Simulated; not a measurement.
Species: Ga XXIII. Configuration: [He] 2s2 2p5.

All-electron calculation, scalar-relativistic Kohn-Sham, MS2 meta-GGA, spin-unpolarised, spherical densities, finite nucleus; meta-GGA in the generalised Kohn-Sham scheme; Fermi nuclear charge, rms radius 3.9973 fm. Program: a radial shooting solver on a logarithmic mesh with Libxc functionals.

Energy parts (eV):
part                      energy
total                 -43815.349
kinetic                44695.769
electron-nucleus      -93971.886
Hartree                 6701.132
exchange-correlation   -1240.365

Orbitals (lengths in bohr, moments of r in powers of bohr; <r^-3> diverges for s and p1/2; r(90%) holds 90 % of the orbital's charge):
orbital  occ.  eigenvalue (eV)      <r>  r(90%)  <r^-3>  <1/r>
1s          2        -11314.89  0.04850  0.0866       -  31.35
2s          2        -2237.969   0.2109   0.324       -  7.074
2p          5        -2085.171   0.1837   0.298   951.1  6.912
3s          0        -881.4454   0.5166   0.747       -  2.837
3p          0        -834.6138   0.5011   0.738   230.8  2.771

The highest occupied level is 2p at -2085.2 eV. The density falls to 0.001 e/bohr^3 at r = 0.72 bohr.

Time and hardware: the calculation behind this took 0.05 s (wall time) on one thread (processor not recorded).
